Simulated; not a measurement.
WCp(CF3)(CO)3 (C₉H₅F₃O₃W). Total charge 0; singlet. Geometry PBE-D4/def2-SVP.

```tsv
atom	x (Å)	y (Å)	z (Å)
W1	0.050	0.320	-0.380
C2	-1.000	1.145	1.547
C3	0.424	1.176	1.770
C4	0.896	-0.179	1.793
C5	-0.230	-1.038	1.587
C6	-1.400	-0.228	1.434
H7	-1.667	2.015	1.504
H8	1.035	2.073	1.928
H9	1.931	-0.505	1.948
H10	-0.199	-2.132	1.534
H11	-2.419	-0.597	1.268
C12	0.254	-1.760	-1.284
F13	0.471	-1.826	-2.622
F14	-0.868	-2.516	-1.045
F15	1.286	-2.453	-0.699
C16	1.841	0.338	-1.284
O17	2.912	0.369	-1.738
C18	0.130	2.138	-1.220
O19	0.174	3.202	-1.694
C20	-1.371	0.244	-1.793
O21	-2.249	0.217	-2.557
```

In the def2 sets W takes a core potential; there is no spin–orbit coupling.

(1) Estimate the orbital energies around the gap (eV) with PBE-D4/def2-SVP, PBE-D4/def2-TZVP, r2SCAN-D4/def2-TZVP, PBE0-D4/def2-SVP, PBE0-D4/def2-TZVP.

Results:

(1) 
```json
{"orbital": "HOMO−5", "PBE-D4/def2-SVP": "-8.85", "PBE-D4/def2-TZVP": "-9.10", "r2SCAN-D4/def2-TZVP": "-9.62", "PBE0-D4/def2-SVP": "-11.08", "PBE0-D4/def2-TZVP": "-11.22"}
{"orbital": "HOMO−4", "PBE-D4/def2-SVP": "-7.89", "PBE-D4/def2-TZVP": "-7.96", "r2SCAN-D4/def2-TZVP": "-8.21", "PBE0-D4/def2-SVP": "-9.15", "PBE0-D4/def2-TZVP": "-9.13"}
{"orbital": "HOMO−3", "PBE-D4/def2-SVP": "-7.54", "PBE-D4/def2-TZVP": "-7.63", "r2SCAN-D4/def2-TZVP": "-7.85", "PBE0-D4/def2-SVP": "-8.70", "PBE0-D4/def2-TZVP": "-8.72"}
{"orbital": "HOMO−2", "PBE-D4/def2-SVP": "-6.90", "PBE-D4/def2-TZVP": "-7.08", "r2SCAN-D4/def2-TZVP": "-7.36", "PBE0-D4/def2-SVP": "-8.29", "PBE0-D4/def2-TZVP": "-8.37"}
{"orbital": "HOMO−1", "PBE-D4/def2-SVP": "-5.96", "PBE-D4/def2-TZVP": "-6.05", "r2SCAN-D4/def2-TZVP": "-6.26", "PBE0-D4/def2-SVP": "-7.04", "PBE0-D4/def2-TZVP": "-7.04"}
{"orbital": "HOMO", "PBE-D4/def2-SVP": "-5.76", "PBE-D4/def2-TZVP": "-5.83", "r2SCAN-D4/def2-TZVP": "-6.02", "PBE0-D4/def2-SVP": "-6.83", "PBE0-D4/def2-TZVP": "-6.80"}
{"orbital": "LUMO", "PBE-D4/def2-SVP": "-2.72", "PBE-D4/def2-TZVP": "-2.82", "r2SCAN-D4/def2-TZVP": "-2.75", "PBE0-D4/def2-SVP": "-1.98", "PBE0-D4/def2-TZVP": "-2.00"}
{"orbital": "LUMO+1", "PBE-D4/def2-SVP": "-2.34", "PBE-D4/def2-TZVP": "-2.43", "r2SCAN-D4/def2-TZVP": "-2.33", "PBE0-D4/def2-SVP": "-1.59", "PBE0-D4/def2-TZVP": "-1.60"}
{"orbital": "LUMO+2", "PBE-D4/def2-SVP": "-1.67", "PBE-D4/def2-TZVP": "-1.77", "r2SCAN-D4/def2-TZVP": "-1.61", "PBE0-D4/def2-SVP": "-0.83", "PBE0-D4/def2-TZVP": "-0.85"}
{"orbital": "LUMO+3", "PBE-D4/def2-SVP": "-1.65", "PBE-D4/def2-TZVP": "-1.76", "r2SCAN-D4/def2-TZVP": "-1.60", "PBE0-D4/def2-SVP": "-0.79", "PBE0-D4/def2-TZVP": "-0.83"}
{"orbital": "LUMO+4", "PBE-D4/def2-SVP": "-1.00", "PBE-D4/def2-TZVP": "-1.12", "r2SCAN-D4/def2-TZVP": "-0.89", "PBE0-D4/def2-SVP": "-0.05", "PBE0-D4/def2-TZVP": "-0.11"}
{"orbital": "LUMO+5", "PBE-D4/def2-SVP": "-0.99", "PBE-D4/def2-TZVP": "-1.10", "r2SCAN-D4/def2-TZVP": "-0.87", "PBE0-D4/def2-SVP": "-0.04", "PBE0-D4/def2-TZVP": "-0.07"}
```

Wall time of the runs with 21 atoms in the input: PBE-D4/def2-SVP single point, 7.5 s; PBE0-D4/def2-SVP single point, 14 s; PBE-D4/def2-TZVP single point, 17 s; r2SCAN-D4/def2-TZVP single point, 29 s; PBE0-D4/def2-TZVP single point, 61 s. They ran on 4 threads of Arm Neoverse V1. Launch command: `dft run in.yaml --threads 4 --pin off --events-out ev --progress --plain --max-ram 6963MiB`. This isn't a like-for-like benchmark. The hosts were shared, and the program was a development build.
